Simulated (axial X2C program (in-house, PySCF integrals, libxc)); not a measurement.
## A run on SgH without results

A two-component calculation with an axial X2C code built on PySCF integrals.

Input and command:
```json
{"zs": [106, 1], "q": 0, "bas": ["dyall-acv3z", "dyall-av3z"], "r0": 1.75, "eom": "ea", "thr": -1.0, "nmax": 92, "grid": [1, 0.96, 1.045, 0.92, 1.09, 1.15]}
```
```bash
python soeom.py task.json out
```

Keys: zs atomic numbers; q charge; bas basis sets; r0 starting distance in Å; eom kind of EOM run; thr threshold in hartree for freezing inner shells (an s shell follows its p shell); nmax most natural virtual spinors; grid distances as factors.

Outcome:

The program refused: none of the low determinants of the reference species is a closed shell, which the EOM method needs.
